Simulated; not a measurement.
Species: Si. Configuration: [Ne] 3s2 3p2. Method: non-relativistic Kohn-Sham, RPBE, spin-polarised, spherical densities, point nucleus; open shells are filled with parallel spins first; computed with a radial shooting solver on a logarithmic mesh with Libxc functionals.

Normalised radial functions P(r) = r R(r), r in bohr:

r	3p down
0.00672	0.0008
0.008681	0.0014
0.01112	0.0022
0.01437	0.0036
0.01856	0.0058
0.02379	0.0092
0.03073	0.0147
0.03969	0.0230
0.05086	0.0350
0.0657	0.0529
0.08487	0.0778
0.1088	0.1094
0.1405	0.1489
0.1815	0.1918
0.2325	0.2291
0.3004	0.2507
0.388	0.2385
0.4972	0.1802
0.6423	0.0651
0.8231	-0.0927
1.063	-0.2798
1.373	-0.4550
1.76	-0.5737
2.274	-0.6051
2.937	-0.5396
3.763	-0.4214
4.861	-0.2788
6.28	-0.1481
8.047	-0.0640
10.39	-0.0207

3p down (empty): eigenvalue -2.981 eV, 1 radial node at r = 0.717 bohr, <r> = 2.91 bohr, 90 % of the charge inside 4.70 bohr.

The run behind this needed 0.17 s on one thread (processor not recorded).
